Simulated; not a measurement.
Computed with an electronic-structure code on PBE0-D4/def2-TZVP structures; ΔE is electronic, products minus reactants. CCSD(T)/CBS is the MP2 limit (def2-TZVPP, def2-QZVPP) plus CCSD(T) − MP2 in def2-TZVPP, frozen cores. This one scheme is used for every species. For Se outer-core shells are correlated without core-valence functions, which leaves a few kJ/mol of doubt a bond. Scalar relativity is left out up to krypton. One conformer a species, not always the lowest.

Consider the ligand exchange at the Si–C bond: `ClC[SiH2][SeH]` + NH₃ → `N[SiH2][SeH]` + `CCl`.

| level | ΔE (kJ/mol) |
| --- | --- |
| HF/def2-QZVPP | -74.3 |
| MP2/def2-QZVPP | -57.6 |

What does CCSD(T)/CBS give? (An estimate is asked.)

Computed: -56.7 kJ/mol. The listed levels differ from it by -17.6, -0.9 kJ/mol.

Largest T1 diagnostic among the species: 0.009.

In def2-TZVPP, CCSD(T) changes the Hartree–Fock value by +16.6 kJ/mol (the triples alone add +2.5 kJ/mol) and MP2 changes it by +16.0 kJ/mol. The D4 term adds +5.0 kJ/mol with B3LYP and +2.9 kJ/mol with PBE0; it sums over pairs of atoms, weighted by their polarisabilities, and B3LYP, whose exchange is more repulsive, gets the larger term.

B3LYP here is the variant with VWN-RPA as its local correlation; programs differ in this.

CCSD(T)/CBS has its own doubt, a few kJ/mol and more with outer-core shells, so smaller differences from it don't rank the levels.

Wall-clock times of runs on species here (4 to 9 atoms): PBE0-D4/def2-TZVPP single point (4 runs), 0.46 to 3.6 s each; CCSD(T)/def2-TZVPP single point (4 runs), 1.6 s to 2.3 min each. They ran on 2 to 4 threads of AMD EPYC 7R13 or Arm Neoverse V1 (where recorded). Some hosts were shared, and the program was a development build.
